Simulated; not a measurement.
`N[SiH](S)Cl` + CH₃OH → `OC[SiH](S)Cl` + NH₃  (formal exchange of groups at the Si–N bond)

Computed with an electronic-structure code on PBE0-D4/def2-TZVP structures; ΔE is electronic, products minus reactants. CBS: MP2 limit from def2 TZ/QZ plus the TZ coupled-cluster correction, frozen cores. This one scheme is used for every species. Each species was taken in one conformer, which may not be the lowest.

| level | ΔE (eV) |
| --- | --- |
| HF/def2-TZVPP | 0.93 |
| CCSD/def2-TZVPP | 0.77 |
| CCSD(T)/def2-TZVPP | 0.75 |
| HF/CBS(def2) | 0.94 |

Problem. What does CCSD(T)/CBS give? (Estimate.)

Solution. Computed: +0.75 eV. The listed levels differ from it by 0.18, 0.02, 0.00, 0.19 eV.

Largest T1 diagnostic among the species: 0.010.

From PBE to PBE0 (25 % exact exchange), in def2-TZVPP and without D4, ΔE moves by +0.04 eV. The D4 term adds −0.05 eV with B3LYP and −0.03 eV with PBE0; it sums over pairs of atoms, weighted by their polarisabilities, and B3LYP, whose exchange is more repulsive, gets the larger term.

B3LYP here is the variant with VWN-RPA as its local correlation; programs differ in this.

CCSD(T)/CBS has its own doubt, a few kJ/mol and more with outer-core shells, so smaller differences from it don't rank the levels.

Wall-clock times of runs on species here (4 to 10 atoms): PBE0-D4/def2-TZVPP single point (4 runs), 0.46 to 5.5 s each; CCSD(T)/def2-TZVPP single point (4 runs), 1.6 s to 3.2 min each. They ran on 2 to 4 threads of various AMD EPYC and Arm Neoverse processors (where recorded). Some hosts were shared with other jobs. The program was a development build.
